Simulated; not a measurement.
Values are calculated unless marked as measured or tabulated.
Am LXVIII, 28 electrons, occupied as [Ar] 3d10.

Level of theory: scalar-relativistic Kohn-Sham, SCAN, spin-polarised, spherical densities, finite nucleus; meta-GGA in the generalised Kohn-Sham scheme; Fermi nuclear charge, rms radius 5.9048 fm (a radial shooting solver on a logarithmic mesh with Libxc functionals).

Energy parts (hartree):
part                       energy
total                 -26248.9155
kinetic                31914.6721
electron-nucleus      -61615.2029
Hartree                 3783.0134
exchange-correlation    -331.3980

Orbitals (lengths in bohr, moments of r in powers of bohr; r(90%) holds 90 % of the orbital's charge):
orbital,occ.,eigenvalue (hartree),r(90%),<r>
1s,2,-4776.890,0.0242,0.01301
2s,2,-1034.657,0.0851,0.05444
2p,6,-878.7348,0.0837,0.05113
3s,2,-374.7441,0.202,0.1381
3p,6,-330.9222,0.211,0.1418
3d,10,-296.4721,0.197,0.1284

The highest occupied level is 3d at -8067.4 eV. Summed over all electrons, <r^2> = 0.4013 bohr^2, which gives a Langevin (diamagnetic) susceptibility term of -0.318 x 10^-6 cm^3/mol.

Empty levels of this run are not shown, since the potential may be unsettled where no density lies.

The run behind this took 0.13 s (wall time) on one thread (processor not recorded).
